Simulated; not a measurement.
Nudged elastic band run: BCl$_{2}$H$_{4}$N

The input (input.yaml):

```yaml
crystal:
  periodic: [false, false, false]
  atoms:
    - { symbol: B, position_ang: [0.042543, -0.135707, 0.17705] }
    - { symbol: H, position_ang: [0.171014, 0.637623, 1.06773] }
    - { symbol: Cl, position_ang: [1.476503, -0.126606, -0.992515] }
    - { symbol: Cl, position_ang: [-1.607537, -0.007781, -0.650613] }
    - { symbol: "N", position_ang: [0.056482, -1.636894, 0.828203] }
    - { symbol: H, position_ang: [-0.064493, -2.333792, 0.110745] }
    - { symbol: H, position_ang: [0.931714, -1.816603, 1.292113] }
    - { symbol: H, position_ang: [-0.690426, -1.743839, 1.494688] }
basis:
  gaussian: { orbitals: "6-31G*" }
hamiltonian:
  xc: hf
neb:
  order_check: false
  images: 7
  f_tol: 0.03
  max_iterations: 60
  final_atoms:
    - { symbol: B, position_ang: [0.19567363, -0.87422093, -0.69334159] }
    - { symbol: H, position_ang: [-0.63525784, 0.88133343, 2.88520609] }
    - { symbol: Cl, position_ang: [1.60883626, 0.17217851, -0.91900076] }
    - { symbol: Cl, position_ang: [-1.37103796, -0.37202889, -1.35371976] }
    - { symbol: "N", position_ang: [0.31399688, -2.06773799, -0.01028053] }
    - { symbol: H, position_ang: [-0.45711867, -2.68157277, 0.13371868] }
    - { symbol: H, position_ang: [1.17796698, -2.3829264, 0.37228835] }
    - { symbol: H, position_ang: [-0.51725928, 0.16137604, 2.91253052] }
  initial_path:
    images:
      - { positions_ang: [[0.042543, -0.135707, 0.17705], [0.171014, 0.637623, 1.06773], [1.476503, -0.126606, -0.992515], [-1.607537, -0.007781, -0.650613], [0.056482, -1.636894, 0.828203], [-0.064493, -2.333792, 0.110745], [0.931714, -1.816603, 1.292113], [-0.690426, -1.743839, 1.494688]] }
      - { positions_ang: [[0.01959904, -0.10496167, 0.12799393], [0.1230961, 0.48403215, 1.1808325], [1.49295146, -0.08505277, -0.98947537], [-1.62447161, -0.03296601, -0.71725072], [0.07241288, -1.66444727, 0.77159866], [-0.14139105, -2.38541899, 0.10801659], [0.87620931, -1.84938253, 1.33401406], [-0.50260613, -1.52540192, 1.51167136]] }
      - { positions_ang: [[-0.00334492, -0.07421634, 0.07893786], [0.07517819, 0.33044131, 1.29393501], [1.50939992, -0.04349954, -0.98643575], [-1.64140622, -0.05815102, -0.78388845], [0.08834376, -1.69200053, 0.71499432], [-0.21828911, -2.43704599, 0.10528818], [0.82070462, -1.88216205, 1.37591511], [-0.31478625, -1.30696484, 1.52865472]] }
      - { positions_ang: [[-0.02628888, -0.04347101, 0.02988179], [0.02726029, 0.17685046, 1.40703751], [1.52584838, -0.0019463, -0.98339612], [-1.65834083, -0.08333604, -0.85052617], [0.10427464, -1.7195538, 0.65838998], [-0.29518716, -2.48867298, 0.10255977], [0.76519993, -1.91494158, 1.41781617], [-0.12696638, -1.08852775, 1.54563809]] }
      - { positions_ang: [[-0.04923283, -0.01272568, -0.01917429], [-0.02065762, 0.02325962, 1.52014001], [1.54229684, 0.03960693, -0.98035649], [-1.67527544, -0.10852105, -0.9171639], [0.12020552, -1.74710707, 0.60178564], [-0.37208521, -2.54029997, 0.09983136], [0.70969524, -1.9477211, 1.45971722], [0.06085349, -0.87009067, 1.56262145]] }
      - { positions_ang: [[0.01199378, -0.22809949, -0.18771611], [-0.17430767, 0.23777807, 1.86140653], [1.55893169, 0.07274983, -0.96501756], [-1.59921607, -0.17439801, -1.02630287], [0.16865336, -1.8272648, 0.4487691], [-0.39334358, -2.57561817, 0.10830319], [0.82676318, -2.05652243, 1.18786], [-0.0836747, -0.61222399, 1.90009872]] }
      - { positions_ang: [[0.0732204, -0.4434733, -0.35625794], [-0.32795773, 0.45229652, 2.20267305], [1.57556655, 0.10589272, -0.94967862], [-1.5231567, -0.24027497, -1.13544183], [0.2171012, -1.90742253, 0.29575256], [-0.41460194, -2.61093637, 0.11677502], [0.94383111, -2.16532375, 0.91600279], [-0.2282029, -0.35435732, 2.23757598]] }
      - { positions_ang: [[0.13444702, -0.65884712, -0.52479977], [-0.48160779, 0.66681497, 2.54393957], [1.5922014, 0.13903562, -0.93433969], [-1.44709733, -0.30615193, -1.2445808], [0.26554904, -1.98758026, 0.14273601], [-0.4358603, -2.64625457, 0.12524685], [1.06089905, -2.27412508, 0.64414557], [-0.37273109, -0.09649064, 2.57505325]] }
      - { positions_ang: [[0.19567363, -0.87422093, -0.69334159], [-0.63525784, 0.88133343, 2.88520609], [1.60883626, 0.17217851, -0.91900076], [-1.37103796, -0.37202889, -1.35371976], [0.31399688, -2.06773799, -0.01028053], [-0.45711867, -2.68157277, 0.13371868], [1.17796698, -2.3829264, 0.37228835], [-0.51725928, 0.16137604, 2.91253052]] }
```

Launched with:

```bash
$ dft run input.yaml --threads 1 --pin off --max-ram 2048MiB --backend cpu --events-out ev --progress --plain --runs-dir out
```

Output, in part (warnings, iteration lines, the closing report on the highest movable image, with atoms numbered from 0):

```
NEB end point (image 0): max|allowed force component| = 2.181e-2 eV/Å (the criterion of neb.relax_end_points is 1.000e-2)
NEB end point (image 8): max|allowed force component| = 5.506e-3 eV/Å (the criterion of neb.relax_end_points is 1.000e-2)
NEB iter   1: max|band force component| = 7.390e0 eV/Å  barrier→ = 6.7912 eV  barrier← = 6.6851 eV  Δτ_max = 0.1989 Å  (313 SCF iters)
NEB iter   2: max|band force component| = 4.532e0 eV/Å  barrier→ = 4.3506 eV  barrier← = 4.2445 eV  Δτ_max = 0.2000 Å  (218 SCF iters)
NEB iter   3: max|band force component| = 7.218e0 eV/Å  barrier→ = 3.1607 eV  barrier← = 3.0546 eV  Δτ_max = 0.1004 Å  (226 SCF iters)
NEB iter   4: max|band force component| = 1.456e0 eV/Å  barrier→ = 2.8389 eV  barrier← = 2.7328 eV  Δτ_max = 0.2000 Å  (217 SCF iters)
NEB iter   5: max|band force component| = 1.679e0 eV/Å  barrier→ = 2.3664 eV  barrier← = 2.2603 eV  Δτ_max = 0.0993 Å  (220 SCF iters)
NEB iter   6: max|band force component| = 1.764e0 eV/Å  barrier→ = 2.5062 eV  barrier← = 2.4001 eV  Δτ_max = 0.0506 Å  (214 SCF iters)
NEB iter   7: max|band force component| = 5.385e-1 eV/Å  barrier→ = 2.4090 eV  barrier← = 2.3029 eV  Δτ_max = 0.0986 Å  (206 SCF iters)
NEB iter   8: max|band force component| = 8.487e-1 eV/Å  barrier→ = 2.1008 eV  barrier← = 1.9947 eV  Δτ_max = 0.0500 Å  (208 SCF iters)
NEB iter   9: max|band force component| = 5.109e-1 eV/Å  barrier→ = 1.9165 eV  barrier← = 1.8104 eV  Δτ_max = 0.0466 Å  (201 SCF iters)
NEB iter  10: max|band force component| = 2.813e0 eV/Å  barrier→ = 1.9999 eV  barrier← = 1.8938 eV  CI = image 4  Δτ_max = 0.0493 Å  (193 SCF iters)
NEB iter  11: max|band force component| = 2.673e0 eV/Å  barrier→ = 2.1035 eV  barrier← = 1.9974 eV  CI = image 4  Δτ_max = 0.0970 Å  (190 SCF iters)
NEB iter  12: max|band force component| = 2.314e0 eV/Å  barrier→ = 2.2583 eV  barrier← = 2.1523 eV  CI = image 4  Δτ_max = 0.2000 Å  (202 SCF iters)
NEB iter  13: max|band force component| = 4.591e0 eV/Å  barrier→ = 3.1098 eV  barrier← = 3.0037 eV  CI = image 4  Δτ_max = 0.1005 Å  (215 SCF iters)
NEB iter  14: max|band force component| = 3.787e0 eV/Å  barrier→ = 3.1446 eV  barrier← = 3.0385 eV  CI = image 4  Δτ_max = 0.0998 Å  (203 SCF iters)
NEB iter  15: max|band force component| = 1.699e0 eV/Å  barrier→ = 2.9445 eV  barrier← = 2.8384 eV  CI = image 4  Δτ_max = 0.0872 Å  (206 SCF iters)
NEB iter  16: max|band force component| = 7.721e-1 eV/Å  barrier→ = 2.7986 eV  barrier← = 2.6925 eV  CI = image 4  Δτ_max = 0.0672 Å  (206 SCF iters)
NEB iter  17: max|band force component| = 2.179e-1 eV/Å  barrier→ = 2.8166 eV  barrier← = 2.7105 eV  CI = image 4  Δτ_max = 0.0154 Å  (200 SCF iters)
NEB iter  18: max|band force component| = 1.102e-1 eV/Å  barrier→ = 2.8138 eV  barrier← = 2.7077 eV  CI = image 4  Δτ_max = 0.0239 Å  (176 SCF iters)
NEB iter  19: max|band force component| = 5.810e-2 eV/Å  barrier→ = 2.8118 eV  barrier← = 2.7057 eV  CI = image 4  Δτ_max = 0.0167 Å  (200 SCF iters)
NEB iter  20: max|band force component| = 5.008e-2 eV/Å  barrier→ = 2.8113 eV  barrier← = 2.7052 eV  CI = image 4  Δτ_max = 0.0113 Å  (186 SCF iters)
NEB iter  21: max|band force component| = 4.946e-2 eV/Å  barrier→ = 2.8110 eV  barrier← = 2.7049 eV  CI = image 4  Δτ_max = 0.0056 Å  (171 SCF iters)
NEB iter  22: max|band force component| = 1.597e-2 eV/Å  barrier→ = 2.8109 eV  barrier← = 2.7048 eV  CI = image 4  Δτ_max = 0.0000 Å  (385 SCF iters)
Total energy: -27223.03039807 eV, -1000.4279146965 hartree
Atom 0 at     0.007136    -0.402028     0.081352 Å, force     0.002971    -0.015051     0.013447 eV/Å
Atom 1 at    -0.188631     0.279292     1.252792 Å, force     0.000260     0.000438    -0.008754 eV/Å
Atom 2 at     1.558271     0.247502    -0.581135 Å, force     0.001643     0.005160     0.001144 eV/Å
Atom 3 at    -1.510554    -0.145801    -0.865751 Å, force    -0.005420     0.004803    -0.000346 eV/Å
Atom 4 at     0.126570    -1.797951     0.720438 Å, force     0.004613     0.008619    -0.011803 eV/Å
Atom 5 at    -0.616650    -2.444702     0.547533 Å, force    -0.000074     0.001177     0.005462 eV/Å
Atom 6 at     1.027684    -2.231856     0.702887 Å, force    -0.002863    -0.002072     0.004302 eV/Å
Atom 7 at    -0.088028    -0.668055     1.469283 Å, force    -0.001129    -0.003073    -0.003453 eV/Å
Dipole moment:     0.025781    -0.607327     0.561261 e Å
```

The forces met the threshold. Neighbouring images differ by up to 2.0 eV, so the band resolves the path poorly. A vibrational analysis at the climbing image gives one clearly imaginary mode, 1978i cm⁻¹: a first-order saddle point. The orbitals stay closed-shell, which can raise the energy where a bond breaks towards radicals; this wasn't checked here.

Final band (atoms are numbered from 1 in the order of the input):

| image | path coordinate (Å) | energy (kcal/mol) | B1–H2 (Å) | N5–H8 (Å) | H2–H8 (Å) |
| --- | --- | --- | --- | --- | --- |
| 0 | 0.00 | 0.0 | 1.19 | 1.01 | 2.57 |
| 1 | 0.61 | 1.0 | 1.19 | 1.01 | 2.43 |
| 2 | 1.22 | 2.5 | 1.19 | 1.01 | 2.32 |
| 3 | 1.82 | 18.1 | 1.21 | 1.02 | 1.65 |
| 4 | 2.43 | 64.8 | 1.37 | 1.37 | 0.98 |
| 5 | 3.19 | 20.2 | 2.10 | 2.06 | 0.73 |
| 6 | 3.94 | 4.9 | 2.79 | 2.67 | 0.73 |
| 7 | 4.69 | 2.7 | 3.45 | 3.20 | 0.73 |
| 8 | 5.45 | 2.4 | 4.07 | 3.77 | 0.73 |

Run time: 2.3 min on 1 thread of Intel(R) Xeon(R) 6975P-C (Granite Rapids), with other jobs on the host, peak memory 0.16 GiB.
